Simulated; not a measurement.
Species: Lr IV. Configuration: [Hg] 5f14 6p4 7p2 (not the ground configuration). All-electron calculation, scalar-relativistic Kohn-Sham, PW91, spin-unpolarised, spherical densities, finite nucleus; Fermi nuclear charge, rms radius 5.95 fm (estimated from 0.836 A^(1/3) + 0.57 fm). Program: a radial shooting solver on a logarithmic mesh with Libxc functionals.

Radial electron density D(r) = 4 pi r^2 rho(r):

```
   r/bohr * D(r) (the largest magnitude, 210, reaches the edge; | marks zero)
0.0007808 |       *
0.0009163 |         *
 0.001075 |           *
 0.001262 |             *
 0.001469 |               *
 0.001724 |                  *
 0.002023 |                     *
 0.002374 |                        *
 0.002764 |                            *
 0.003243 |                               *
 0.003806 |                                  *
 0.004466 |                                     *
 0.005199 |                                       *
 0.006102 |                                        *
  0.00716 |                                        *
 0.008403 |                                       *
 0.009782 |                                     *
  0.01148 |                                   *
  0.01347 |                                  *
  0.01581 |                                  *
  0.01855 |                                     *
   0.0216 |                                         *
  0.02534 |                                               *
  0.02974 |                                                    *
   0.0349 |                                                      *
  0.04063 |                                                     *
  0.04768 |                                                *
  0.05596 |                                            *
  0.06566 |                                           *
  0.07644 |                                              *
  0.08971 |                                                   *
   0.1053 |                                                     *
   0.1235 |                                                *
   0.1438 |                                        *
   0.1688 |                                   *
   0.1981 |                                    *
   0.2324 |                                        *
   0.2706 |                                      *
   0.3175 |                              *
   0.3726 |                    *
   0.4373 |               *
   0.5131 |              *
   0.5974 |              *
    0.701 |            *
   0.8227 |         *
   0.9654 |       *
    1.124 |    *
    1.319 |   *
    1.548 | *
    1.816 |*
    2.114 |*
    2.481 *
    2.912 *
    3.417 *
    3.978 *
    4.668 *
    5.478 *
    6.429 *
    7.484 *
    8.783 *
```

D(r) has 5 maxima, at r = 0.00666, 0.0358, 0.102, 0.244, 0.565 bohr, and minima at 0.0142, 0.0631, 0.176, 0.485 bohr, inside which lie 1.80, 10.66, 30.24, 63.10 electrons.

The calculation behind this took 0.26 s on one thread (processor not recorded).
